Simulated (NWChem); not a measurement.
```tsv
	SMILES	formula	geometry optimised at
A	[InH]([CH3])[CH]=C	C3H7In	PBE0/def2-SVP
B	CN[SiH2]C	C2H9NSi	B3LYP/6-31G* (spherical d)
C	[OH][Bi]([OH])[F]	BiH2O2F	PBE0/def2-SVP
D	[OH2]->[Au][Cl]	AuH2OCl	PBE0/def2-SVP
```

Q: Rank by dipole moment, lowest first, as NWChem gives it at KT2/def2-SVP; def2 core potentials past Kr. Flexible species stand in one conformer each, which need not be the lowest.

A: A (0.61 D), B (0.92 D), C (1.60 D), D (7.21 D)
